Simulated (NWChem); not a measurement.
```
          SMILES  formula  geometry optimised at
-  -------------  -------  ---------------------
A       CN[SiH3]   CH7NSi          PBE0/def2-SVP
B    [AlH2][SeH]   AlH3Se          PBE0/def2-SVP
C  [NH]([SnH3])C   CH7NSn          PBE0/def2-SVP
D         B[SeH]    BH3Se          PBE0/def2-SVP
```

### Question
Rank by lowest singlet excitation energy, lowest first, as NWChem gives it at PBE/def2-SVPD, TDA; def2 core potentials past Kr.

### Answer
C (4.43 eV), B (4.72 eV), A (5.07 eV), D (5.58 eV)
